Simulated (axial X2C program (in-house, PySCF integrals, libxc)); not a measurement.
What spin–orbit coupling does to RfH

All values were computed with an axial X2C code built on PySCF integrals. Spin-free means the one-electron spin-free X2C Hamiltonian; two-component (2c) means X2C with spin–orbit coupling and atomic mean-field two-electron Coulomb and Gaunt terms, so the difference of the two also holds small scalar two-electron terms. Basis: Rf dyall-cv3z [15s16p12d9f4g], H dyall-v3z [6s2p1d] (cores contracted in-house); Gaussian nuclei, density fitting, unrestricted open shells. Masses: Rf 267 u (mass number), H 1.008 u.

Spin-free state: M_S = 1/2, Λ = 2 (beyond evenly filled blocks: δ+α); fragments Rf + H.

| level | Re (Å) | ωe (cm⁻¹) | De (eV) | μ (D) |
| --- | --- | --- | --- | --- |
| PBE0 | 1.894 | 1588.2 | 2.729 | -1.73 |
| HF | 1.943 | 1545.4 | 2.230 | -1.37 |
| CCSD | 1.928 | 1567.6 | 2.994 | n/a |
| CCSD(T) | 1.927 | 1567.4 | 2.990 | n/a |
| LDA | 1.881 | 1584.2 | 3.096 | -1.65 |

Correlated methods: 5 electrons correlated (number of frozen shells: Rf 6 s, 5 p, 3 d, 2 f; H none), 277 virtual spin orbitals or spinors in MP2, 90 natural virtuals in coupled cluster.

Dipoles are positive if H is the positive end.

Task: Within this multiplet, which Ω should lie lowest by the rule for regular and inverted multiplets?

Result: The open δ shell holds one electron, so the multiplet is regular: Ω = Λ − 1/2 = 3/2. The PBE0 2c search agrees.

Two-component determinant lowest at the distance of the search:

Ω = 3/2 (⟨Sz⟩ = -0.55, ⟨Lz⟩ = 2.05 at HF); fragments Rf + H.

```
  level  Re (Å)  ωe (cm⁻¹)  De (eV)  μ (D)
   PBE0   1.877     1611.3    2.782  -1.54
     HF   1.914     1617.1    2.778  -0.78
   CCSD   1.917     1582.1    2.960    n/a
CCSD(T)   1.917     1579.1    2.929    n/a
    LDA   1.861     1611.3    3.037  -1.57
```

Task: From the two tables, how do the constants change at the CCSD(T) level (2c against spin-free)?

Result: At the CCSD(T) level Re goes down by 0.010 Å and ωe rises by 11.7 cm⁻¹; De changes by -0.061 eV.

The state is one determinant whose occupation by symmetry is held fixed; it was picked as the lowest of a PBE0 search that is not exhaustive. Dissociation energies refer to the lowest single-determinant-based atoms at the same level and basis. Density functionals use the spin component along the axis (collinear). Coupled cluster ran in a truncated set of natural virtual spinors; the MP2 energy of the rest was added. (T) has no such correction and the atoms are truncated less, which lowers De at CCSD(T) by a hundredth of an eV or more. Other states lie close and PBE0, whose exact exchange favours high spin, may order them wrongly; the determinant shown need not be the ground state. The nearest other spin-free determinant of the search, M_S = 1/2, Λ = 1, lies 0.04 eV up at the distance of the search. The functionals have no current-density term, which raises determinants with orbital currents, atoms included. At some level and bond length an empty orbital lies below a filled one. The determinant is spin-polarised beyond a pure state at some levels (its spin-free form has ⟨S²⟩ too high), which makes Re and μ there less reliable. The T1 diagnostic is large, a sign of multireference character. With the outer-core shells frozen, correlated bond lengths of heavy atoms tend to come out a few hundredths of an ångström too long.

Cost: 8 timed runs behind this (inputs of 2 atoms) took 2.8 to 15 s of wall time each (median 9.3 s), on one thread of AMD EPYC 9B45 (Zen 5). The hosts were shared with other jobs.
